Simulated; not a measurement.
Species: Mo IV. Configuration: [Ar] 3d10 4s2 4p4 4d5 (not the ground configuration). Method: scalar-relativistic Kohn-Sham, BLYP, spin-polarised, spherical densities, finite nucleus; open shells are filled with parallel spins first (spin-orbit coupling, left out, can overturn this in heavy ions); Fermi nuclear charge, rms radius 4.4091 fm; computed with a radial shooting solver on a logarithmic mesh with Libxc functionals.

Radial electron density D(r) = 4 pi r^2 rho(r):

r (bohr)  D(r) (e/bohr)   spin D(r)
0.001577          1.885  -0.0000754
0.001821          2.429  -0.0000961
0.002087          3.077   -0.000120
0.00241           3.939   -0.000151
0.002761          4.954   -0.000185
0.003189          6.286   -0.000226
0.003653          7.832   -0.000269
0.004219          9.823   -0.000313
0.004834          12.08   -0.000348
0.005582          14.93   -0.000364
0.006396          18.06   -0.000338
0.007386          21.86   -0.000226
0.00853           26.13   0.0000377
0.009773          30.51    0.000522
0.01129           35.37     0.00144
0.01293           39.97     0.00291
0.01493           44.56     0.00545
0.01711           48.30     0.00923
0.01976           51.26      0.0154
0.02264           52.83      0.0240
0.02614           52.99      0.0372
0.02995           51.81      0.0545
0.03459           49.52      0.0792
0.03963           47.07       0.109
0.04577           45.18       0.147
0.05286           45.04       0.191
0.06056           47.16       0.233
0.06994           51.76       0.273
0.08013           57.39       0.300
0.09254           62.86       0.315
0.106             65.56       0.320
0.1224            64.27       0.332
0.1403            59.08       0.379
0.162             51.24       0.503
0.1856            44.54       0.712
0.2143            41.13        1.01
0.2475            42.51        1.31
0.2836            46.49        1.45
0.3275            49.74        1.34
0.3753            48.66       0.950
0.4334            42.04       0.386
0.4965            32.36     0.00233
0.5734            22.03       0.106
0.657             14.99       0.875
0.7587            11.42        2.31
0.8692            10.72        3.90
1.004             10.84        5.27
1.15              10.33        5.82
1.328             8.718        5.51
1.534             6.445        4.50
1.757             4.316        3.29
2.03              2.511        2.08
2.325             1.347        1.19
2.685            0.6118       0.567
3.077            0.2515       0.241
3.553           0.08175      0.0800
4.071           0.02301      0.0228
4.701          0.004638     0.00462
5.386         0.0007675    0.000766

D(r) has 4 maxima, at r = 0.0247, 0.109, 0.341, 0.996 bohr, and minima at 0.0496, 0.220, 0.869 bohr, inside which lie 2.03, 11.10, 29.46 electrons.

Time and hardware: the calculation behind this took 0.21 s of wall time on one thread of AMD EPYC 7R43. The host was shared with other jobs.
